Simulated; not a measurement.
Harmonic frequencies (cm⁻¹) at PBE0-D4/def2-TZVP from the program: 198, 272, 421, 515, 597, 617, 674, 1074, 1179, 1918, 1996, 3522.

(1) Which molecule is it?
A. `BrB1C[SiH2]O1`
B. `O=[C]1[NH][SbH]1`
C. `C=[N][GaH2]`
D. `B[O][AlH][NH2]`

## Answers

(1) B.

Wall times of runs on species here: PBE0-D4/def2-TZVP vibrational analysis (4 runs), 42 s to 2.5 min each. They ran on 2 to 4 threads of Arm Neoverse V1 or Intel Xeon Platinum 8559C (where recorded). Some shared hosts; development build.
